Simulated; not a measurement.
CH$_{9}$NOSi, singlet: at the end structure of a reaction step.

Input (in.yaml):

```yaml
crystal:
  periodic: [false, false, false]
  atoms:
    - {symbol: Si, position_ang: [-1.444194, 0.968536, -0.267002]}
    - {symbol: O, position_ang: [0.820052, -0.915216, 0.711858]}
    - {symbol: C, position_ang: [2.083829, -0.374609, 0.383777]}
    - {symbol: H, position_ang: [-1.496490, 0.942739, 1.229473]}
    - {symbol: H, position_ang: [-2.586715, 1.803351, -0.728877]}
    - {symbol: N, position_ang: [-1.588564, -0.548586, -1.049988]}
    - {symbol: H, position_ang: [0.578638, -0.626524, 1.595044]}
    - {symbol: H, position_ang: [-0.173266, 1.649264, -0.631703]}
    - {symbol: H, position_ang: [2.078699, 0.720603, 0.402660]}
    - {symbol: H, position_ang: [2.314372, -0.697277, -0.631446]}
    - {symbol: H, position_ang: [2.870864, -0.742646, 1.051534]}
    - {symbol: H, position_ang: [-2.498185, -0.897222, -1.300248]}
    - {symbol: H, position_ang: [-0.959040, -1.282513, -0.764981]}
basis:
  gaussian: {orbitals: def2-TZVPP}
hamiltonian: {xc: {name: wB97M-V}}
```

Command:

```bash
dft run in.yaml --threads 4 --pin off --events-out ev --progress --plain --max-ram 9574MiB
```

Output of the program:

```
Functional definition: wB97M-V
  name "wB97M-V"
  cite "Mardirossian & Head-Gordon, J. Chem. Phys. 144, 214110 (2016) doi:10.1063/1.4952647"
  cite "Becke, J. Chem. Phys. 107, 8554 (1997) doi:10.1063/1.475007"
  cite "Vydrov & Van Voorhis, J. Chem. Phys. 133, 244103 (2010) doi:10.1063/1.3521275"
  # Of w^i u^j: cxij and so on, Table III.
  parameter omega = 0.3/bohr
  parameter cx = 0.15
  parameter cx01 = 1.007
  parameter cx10 = 0.259
  parameter css00 = 0.443
  parameter css04 = -1.437
  parameter css10 = -4.535
  parameter css20 = -3.390
  parameter css43 = 4.278
  parameter cos00 = 1.000
  parameter cos10 = 1.358
  parameter cos20 = 2.924
  parameter cos21 = -8.812
  parameter cos60 = -1.390
  parameter cos61 = 9.142
  parameter b = 6.0
  parameter c = 0.01
  gx(w, u) = 1 - cx + cx01*u + cx10*w
  gss(w, u) = css00 + css04*u^4 + css10*w + css20*w^2 + css43*w^4*u^3
  gos(w, u) = cos00 + cos10*w + (cos20 + cos21*u)*w^2 + (cos60 + cos61*u)*w^6
  exchange = spin_sum(e_x_unif_sr(omega)*gx(b97_w, b97_u_x)) + cx*exact_x_sr(omega) + exact_x_lr(omega)
  correlation = spin_sum(e_c_pw_mod_same_spin*gss(b97_w, b97_u_same))
      + integral(e_c_pw_mod_opposite_spin*gos(b97_w_opposite, b97_u_opposite)) + vv10(b, c)
1308 factors; their error is unknown
337 factors; integrals over basis functions are off by at most 1.1e-5 eV
mean field evaluation 1: about -12591.4443 eV, gradient 6.1e1 eV
mean field evaluation 2: about -12591.6722 eV, gradient 6.0e1 eV
mean field evaluation 4: about -12598.0526 eV, gradient 2.0e0 eV
mean field evaluation 8: about -12598.0705 eV, gradient 3.3e-2 eV
mean field evaluation 16: about -12598.0671 eV, gradient 2.3e-5 eV
mean field -12598.06705932 eV, -462.9704251536 hartree, gradient 2.3e-5 eV, S^2 0.000000; 0 other end points of the search recorded, 0 dependent functions left out
reference -12598.06711423 eV, -462.9704271715 hartree; 22, 22 occupied and 239, 239 virtual orbitals, 1308 factors
Total energy: -12598.06711423 eV, -462.9704271715 hartree
```

The lines “mean field evaluation” count trial sets of orbitals through the whole run, from several starts and some on an approximate energy, so they need not fall steadily or lie above the final value.

Time: 14 s of wall clock on 4 CPU threads of an Intel Xeon; the host was shared. Peak host memory: 0.64 GiB.
